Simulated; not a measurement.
Species: Hf51+. Configuration: [Ar] 3d2 4d1 (not the ground configuration). Method: scalar-relativistic Kohn-Sham, BLYP, spin-polarised, spherical densities, point nucleus; open shells are filled with parallel spins first (spin-orbit coupling, left out, can overturn this in heavy ions); computed with a radial shooting solver on a logarithmic mesh with Libxc functionals.

Normalised radial functions P(r) = r R(r), r in bohr:

```
   r/bohr * 4s up (the largest magnitude, 1.95, reaches the edge; | marks zero)
0.0008769                             | *
 0.001115                             |  *
 0.001406                             |  *
 0.001787                             |   *
 0.002254                             |    *
 0.002865                             |    *
 0.003613                             |     *
 0.004593                             |      *
 0.005793                             |       *
 0.007364                             |       *
 0.009287                             |       *
  0.01181                             |      *
  0.01489                             |     *
  0.01893                             |  *
  0.02387                            *|
  0.03035                       *     |
  0.03827                   *         |
  0.04865                 *           |
  0.06135                  *          |
  0.07799                        *    |
  0.09836                             |   *
    0.125                             |             *
   0.1577                             |                *
   0.2005                             |        *
   0.2528                     *       |
   0.3214     *                       |
   0.4053  *                          |
   0.5152           *                 |
   0.6498                      *      |
    0.826                           * |
    1.042                             *
```

4s up (empty): eigenvalue -2811.9 eV, 3 radial nodes at r = 0.0226, 0.0891, 0.227 bohr, <r> = 0.376 bohr, 90 % of the charge inside 0.529 bohr.

The run behind this took 0.16 s of wall time on one thread of Arm Neoverse V2. The host was shared, so the time is rough.
